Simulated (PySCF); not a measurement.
C6H10O3Si.
Bonds: C1–O2, O2–Si3, Si3–O4, O4–C5, Si3–C6, C6–C7 (aromatic), C7–C8 (aromatic), C8–C9 (aromatic), C9–O10 (aromatic), C6–O10 (aromatic). Hydrogens: H11, H12, H13 on C1; H14 on Si3; H15, H16, H17 on C5; H18 on C7; H19 on C8; H20 on C9.

The same species was optimised twice, with GFN2-xTB and with PBE0-D3(BJ)/def2-SVP (PySCF), and the same property calculations (PySCF, gas phase) were run on both structures.

```json
{"coordinate": "O2–Si3 (Å)", "GFN2-xTB": "1.612", "PBE0-D3(BJ)/def2-SVP": "1.648", "change": "+0.036"}
{"coordinate": "Si3–O4 (Å)", "GFN2-xTB": "1.626", "PBE0-D3(BJ)/def2-SVP": "1.658", "change": "+0.032"}
{"coordinate": "Si3–C6 (Å)", "GFN2-xTB": "1.870", "PBE0-D3(BJ)/def2-SVP": "1.853", "change": "-0.017"}
{"coordinate": "C7–C8 (Å)", "GFN2-xTB": "1.413", "PBE0-D3(BJ)/def2-SVP": "1.427", "change": "+0.014"}
{"coordinate": "C6–O10 (Å)", "GFN2-xTB": "1.359", "PBE0-D3(BJ)/def2-SVP": "1.366", "change": "+0.007"}
{"coordinate": "C1–O2 (Å)", "GFN2-xTB": "1.398", "PBE0-D3(BJ)/def2-SVP": "1.402", "change": "+0.004"}
{"coordinate": "C8–C9 (Å)", "GFN2-xTB": "1.361", "PBE0-D3(BJ)/def2-SVP": "1.364", "change": "+0.003"}
{"coordinate": "C6–C7 (Å)", "GFN2-xTB": "1.368", "PBE0-D3(BJ)/def2-SVP": "1.371", "change": "+0.003"}
{"coordinate": "C9–O10 (Å)", "GFN2-xTB": "1.342", "PBE0-D3(BJ)/def2-SVP": "1.343", "change": "+0.001"}
{"coordinate": "O4–C5 (Å)", "GFN2-xTB": "1.399", "PBE0-D3(BJ)/def2-SVP": "1.399", "change": "0.000"}
{"coordinate": "C1–O2–Si3 (°)", "GFN2-xTB": "128.2", "PBE0-D3(BJ)/def2-SVP": "124.8", "change": "-3.4"}
{"coordinate": "Si3–O4–C5 (°)", "GFN2-xTB": "128.6", "PBE0-D3(BJ)/def2-SVP": "125.8", "change": "-2.8"}
{"coordinate": "Si3–C6–O10 (°)", "GFN2-xTB": "116.3", "PBE0-D3(BJ)/def2-SVP": "118.8", "change": "+2.5"}
{"coordinate": "Si3–C6–C7 (°)", "GFN2-xTB": "134.8", "PBE0-D3(BJ)/def2-SVP": "132.3", "change": "-2.5"}
{"coordinate": "O4–Si3–C6 (°)", "GFN2-xTB": "112.3", "PBE0-D3(BJ)/def2-SVP": "112.8", "change": "+0.5"}
{"coordinate": "O2–Si3–C6 (°)", "GFN2-xTB": "103.6", "PBE0-D3(BJ)/def2-SVP": "104.1", "change": "+0.5"}
{"coordinate": "C6–O10–C9 (°)", "GFN2-xTB": "107.7", "PBE0-D3(BJ)/def2-SVP": "108.0", "change": "+0.3"}
{"coordinate": "C6–C7–C8 (°)", "GFN2-xTB": "107.0", "PBE0-D3(BJ)/def2-SVP": "106.8", "change": "-0.2"}
{"coordinate": "C1–O2–Si3–O4 (°)", "GFN2-xTB": "-59", "PBE0-D3(BJ)/def2-SVP": "-53", "change": "+6"}
{"coordinate": "O2–Si3–O4–C5 (°)", "GFN2-xTB": "-170", "PBE0-D3(BJ)/def2-SVP": "173", "change": "-17"}
{"coordinate": "O2–Si3–C6–C7 (°)", "GFN2-xTB": "-15", "PBE0-D3(BJ)/def2-SVP": "2", "change": "+17"}
```

Rotational constants: A = 1806, B = 819.4, C = 591.0 MHz (GFN2-xTB) against A = 1793, B = 794.9, C = 584.0 MHz (PBE0-D3(BJ)/def2-SVP). Point groups within 0.08 Å: C1 and C1. Atoms that the bonding makes alike are paired by their places after alignment.

On the GFN2-xTB structure: HOMO (eV) -6.64 [PBE0/pcSseg-1]; LUMO (eV) -0.05 [PBE0/pcSseg-1]; dipole (D) 0.51 [PBE0/pcSseg-1]; GIAO shielding of C1/C5 (mean) (ppm) 134.8 [PBE0/pcSseg-1]; GIAO shielding of O2/O4 (mean) (ppm) 314.3 [PBE0/pcSseg-1]; GIAO shielding of Si3 (ppm) 396.5 [PBE0/pcSseg-1]; GIAO shielding of C6 (ppm) 25.7 [PBE0/pcSseg-1]; GIAO shielding of C7 (ppm) 59.8 [PBE0/pcSseg-1]; GIAO shielding of C8 (ppm) 70.9 [PBE0/pcSseg-1]; GIAO shielding of C9 (ppm) 34.7 [PBE0/pcSseg-1]; GIAO shielding of O10 (ppm) 23.1 [PBE0/pcSseg-1].

Question: What do these properties become on the PBE0-D3(BJ)/def2-SVP structure?

Answer: 
| property | level | on GFN2-xTB | on PBE0-D3(BJ)/def2-SVP | change |
| --- | --- | --- | --- | --- |
| HOMO (eV) | PBE0/pcSseg-1 | -6.64 | -6.73 | -0.09 |
| LUMO (eV) | PBE0/pcSseg-1 | -0.05 | -0.20 | -0.15 |
| dipole (D) | PBE0/pcSseg-1 | 0.51 | 0.64 | +0.13 |
| energy, GFN2-xTB geometry as zero (kcal/mol) | PBE0/pcSseg-1 | 0.0 | -1.7 | -1.7 |
| GIAO shielding of C1/C5 (mean) (ppm) | PBE0/pcSseg-1 | 134.8 | 132.9 | -1.9 |
| GIAO shielding of O2/O4 (mean) (ppm) | PBE0/pcSseg-1 | 314.3 | 309.3 | -5.0 |
| GIAO shielding of Si3 (ppm) | PBE0/pcSseg-1 | 396.5 | 387.0 | -9.5 |
| GIAO shielding of C6 (ppm) | PBE0/pcSseg-1 | 25.7 | 27.1 | +1.4 |
| GIAO shielding of C7 (ppm) | PBE0/pcSseg-1 | 59.8 | 55.6 | -4.2 |
| GIAO shielding of C8 (ppm) | PBE0/pcSseg-1 | 70.9 | 69.3 | -1.6 |
| GIAO shielding of C9 (ppm) | PBE0/pcSseg-1 | 34.7 | 32.7 | -2.0 |
| GIAO shielding of O10 (ppm) | PBE0/pcSseg-1 | 23.1 | 20.7 | -2.4 |

The heavy atoms differ by 0.140 Å rms after alignment (one structure mirrored). Among the bonds compared O2–Si3 changes most (+0.036 Å). Changes are differences of the printed values. Neither structure is proved a minimum here.

Shape of the structure used: `[CH3:1][O:2][SiH:3]([O:4][CH3:5])[c:6]1[cH:7][cH:8][cH:9][o:10]1`: C1–O2–Si3–O4 -53°, O2–Si3–O4–C5 173°, O2–Si3–C6–C7 2°.

Wall times with 20 atoms in the input: PBE0/pcSseg-1 NMR shielding (2 runs), 54 to 91 s each; PBE0-D3(BJ)/def2-SVP geometry optimisation, 10 min. They ran on one thread of Arm Neoverse N1 or Arm Neoverse V1. This isn't a like-for-like benchmark. The hosts were shared with other jobs.
